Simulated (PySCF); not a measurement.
The vertical singlet excitations below were computed for one of the candidates. Method used: TDDFT PBE0/def2-SVPD, vertical, gas phase, core orbitals frozen in the response in PySCF 2.14.0, density-fitted response routines. Geometries: PBE0-D3(BJ)/def2-SVP, one conformer each. Relativistic effects are left out although some hold elements past zinc.

```tsv
state	E (eV)	f	main configurations (H = HOMO, L = LUMO)
S1	5.80	0.013	H→L (65%), H→L+1 (33%)
S2	6.17	0.0054	H→L+1 (64%), H→L (30%)
S3	6.44	0.0040	H-1→L (62%), H-1→L+1 (36%)
S4	6.86	0.090	H→L+2 (78%), H→L+3 (10%)
S5	6.88	0.058	H-1→L+1 (59%), H-1→L (33%)
S6	7.06	0.0006	H→L+4 (59%), H→L+3 (24%), H→L+5 (9%)
```

Task: Which candidate is it?
A. `C[CH2][GaH2-][O+](C)C`
B. `C#C/C=C\O[SiH3]`
C. `[H][Ga]([H])([H])<-[O](CC)CC`

Result: A. Its S1 lies at 5.80 eV; the nearest of the others has S1 at 5.25 eV. S1 is HOMO→LUMO (65%), HOMO→LUMO+1 (33%). Löwdin shares by element: HOMO carbon 46% or more, gallium 22%, hydrogen 9% or more (atoms not listed hold the other 23%); LUMO carbon 27% or more, gallium 19%, oxygen 5% (atoms not listed hold the other 49%). At the same level the other candidates give, for their lowest levels:
- `[H][Ga]([H])([H])<-[O](CC)CC`: 6.39 eV (f 0.001); 6.60 eV (f 0.004); 6.86 eV (f 0.074); 7.07 eV (f 0.097); 7.49 eV (f 0.041); T1 5.95 eV; HOMO -7.38, LUMO 0.27 eV
- `C#C/C=C\O[SiH3]`: 5.25 eV (f 0.000); 5.35 eV (f 0.424); 5.44 eV (f 0.000); 5.85 eV (f 0.001); 6.32 eV (f 0.004); HOMO -6.49, LUMO -0.65 eV

Shape of the structure used: `[CH3:1][CH2:2][GaH2-:3][O+:4]([CH3:5])[CH3:6]`: C1–C2–Ga3–O4 -55°, C2–Ga3–O4–C5 -64°.
Triplets come from the Tamm–Dancoff approximation.

Cost: 3 timed runs behind this (TDDFT PBE0/def2-SVPD; inputs of 12 to 19 atoms) took 33 s to 2.9 min of wall time each, on one thread of Arm Neoverse N1 or Intel Xeon at 2.5 GHz (where recorded). Some hosts were shared, so the times are rough.
